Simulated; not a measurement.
Reactions of `C[O][Zn][O][SiH3]`.

Isolated molecules relaxed with PBE0-D4/def2-TZVP; ΔE leaves out vibrations. CCSD(T)/CBS is the MP2 limit (def2-TZVPP, def2-QZVPP) plus CCSD(T) − MP2 in def2-TZVPP, frozen cores. This one scheme is used for every species, atoms too. Functionals use def2-TZVPP. Open shells (•) are unrestricted, without spin–orbit coupling. Spin–orbit coupling would lower the free atoms: a little for C, O, Si. Scalar relativity is left out up to krypton. One conformer a species, not always the lowest.

```tsv
reaction	CCSD(T)/CBS(def2) (kJ/mol)
`C[O][Zn][O][SiH3]` → `[CH2]` (triplet) + `[OH][Zn][O][SiH3]`	367
`C[O][Zn][O][SiH3]` + H–F → `[F][Zn][O][SiH3]` + CH₃OH	?
`C[O][Zn][O][SiH3]` → C• + 6 H• + 2 O• + Si• + Zn (atom)	3672
`C[O][Zn][O][SiH3]` → `[SiH3][O][ZnH]` + `C=O`	?
`C[O][Zn][O][SiH3]` + H₂ → `C[O][ZnH]` + `O[SiH3]`	35
`C[O][Zn][O][SiH3]` + HCl → `C[O][Zn][Cl]` + `O[SiH3]`	?
`C[O][Zn][O][SiH3]` + `N[SiH](Cl)Cl` → `[SiH3]N[SiH](Cl)Cl` + `C[O][Zn][OH]`	53
`C[O][Zn][O][SiH3]` + NH₃ → `C[O][Zn][NH2]` + `O[SiH3]`	46
`C[O][Zn][O][SiH3]` + `CBS` → `CBS[SiH3]` + `C[O][Zn][OH]`	56
`C[O][Zn][O][SiH3]` + H–F → `C[O][Zn][F]` + `O[SiH3]`	-6
```

(1) Fill in the missing values. (Best estimate.)

Largest T1 diagnostic: 0.017, for `C[O][Zn][F]`.

## Answers

(1) Computed: `C[O][Zn][O][SiH3]` + H–F → `[F][Zn][O][SiH3]` + CH₃OH: -37.1 kJ/mol; `C[O][Zn][O][SiH3]` → `[SiH3][O][ZnH]` + `C=O`: +122.7 kJ/mol; `C[O][Zn][O][SiH3]` + HCl → `C[O][Zn][Cl]` + `O[SiH3]`: -72.9 kJ/mol.

Wall-clock times of runs on species here (2 to 11 atoms): PBE0-D4/def2-TZVPP single point (21 runs), 0.05 to 9.6 s each on 2 to 4 threads, plus one NVIDIA H100 GPU for one of the runs; PBE0-D4/def2-TZVP vibrational analysis (20 runs), 0.15 s to 3.4 min each on 2 to 4 threads, plus one NVIDIA H100 GPU for one of the runs. They ran on various AMD EPYC and Arm Neoverse processors (where recorded). Some hosts and some GPUs were shared, and the program was a development build.
